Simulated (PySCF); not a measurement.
thionyl fluoride (F₂OS), SMILES O=S(F)F. Heavy atoms are numbered as in [O:1]=[S:2]([F:3])[F:4].

Geometry: B3LYP-D3(BJ)/def2-TZVP.

Method: PBE/def2-TZVPD (PySCF).

Mulliken values depend strongly on the basis, most of all with diffuse functions as here. ESP charges are fitted to the potential on shells at 1.4 to 2.0 van der Waals radii. Atomic charges (e), one atom of each kind:

```tsv
atom	Mulliken	ESP fit	IAO	meta-Löwdin
O1	-0.33	-0.23	-0.74	?
S2	0.67	0.43	1.64	?
F3	-0.17	-0.10	-0.45	?
```

Problem. Some entries are withheld; supply them. (Estimate from the structure and the level; the computed values follow.)

Solution. 
- O1, meta-Löwdin: -0.66
- S2, meta-Löwdin: 1.48
- F3, meta-Löwdin: -0.41
